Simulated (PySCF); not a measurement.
Job file and geometry (Å, from GFN2-xTB) of an NMR shielding run on SMILES [Cl][Zn-2]([Cl])([Cl])[Cl], [Cl$_{4}$Zn]2-, GIAO PBE0/pcSseg-1 NMR shielding, non-relativistic, gas phase (PySCF); density fitting, a coarse starting grid and PySCF grid level 2 are the driver's defaults:

```
{"job": {"kind": "nmr", "xc": "PBE0", "basis": "pcSseg-1"}, "charge": -2, "multiplicity": 1}
Cl     0.291862    -1.840467    -1.472083
Zn     0.001542    -0.001419    -0.005779
Cl    -0.621852     1.917570    -1.245393
Cl     2.029925     0.430235     1.135202
Cl    -1.692854    -0.503066     1.570868
```

Task: Write the output of this run.

Result: 
```
coarse grid: 32704 points
cycle   1  E = -3619.1856293896  dE = -5.590e-01  |g| = 1.037e+00  |ddm| = 2.116e+00
cycle   2  E = -3619.0819514905  dE =  1.037e-01  |g| = 1.685e+00  |ddm| = 1.591e+00
cycle   3  E = -3619.3331551467  dE = -2.512e-01  |g| = 1.722e-01  |ddm| = 7.393e-01
cycle   4  E = -3619.3379935243  dE = -4.838e-03  |g| = 4.226e-02  |ddm| = 1.839e-01
cycle   5  E = -3619.3381557567  dE = -1.622e-04  |g| = 6.491e-03  |ddm| = 2.602e-02
cycle   6  E = -3619.3381653973  dE = -9.641e-06  |g| = 2.273e-03  |ddm| = 8.710e-03
final grid: 60024 points
cycle   7  E = -3619.3381889936  dE =  1.566e-07  |g| = 2.861e-03  |ddm| = 4.735e-03
cycle   8  E = -3619.3381877408  dE =  1.253e-06  |g| = 4.905e-03  |ddm| = 5.362e-03
cycle   9  E = -3619.3381906435  dE = -2.903e-06  |g| = 7.568e-04  |ddm| = 2.467e-03
cycle  10  E = -3619.3381907369  dE = -9.340e-08  |g| = 2.288e-05  |ddm| = 5.224e-04
cycle  11  E = -3619.3381907370  dE = -6.730e-11  |g| = 3.332e-06  |ddm| = 2.266e-05
converged SCF energy = -3619.3381907370

GIAO shielding tensors (ppm)
atom      isotropic    diamagn.    paramagn.     s11        s22        s33       span
  0 Cl    1066.416    1148.949     -82.532   1039.037   1039.200   1121.011     81.974
  1 Zn    1691.630    2521.206    -829.575   1691.257   1691.477   1692.157      0.900
  2 Cl    1065.763    1148.954     -83.191   1038.190   1038.427   1120.672     82.482
  3 Cl    1065.477    1148.957     -83.479   1037.890   1038.037   1120.504     82.614
  4 Cl    1065.678    1148.957     -83.279   1038.170   1038.217   1120.648     82.479
```

Size and cost of the density-fitted run: 141 basis functions, 13 s wall time on 1 thread of an Arm Neoverse V2, shared host.
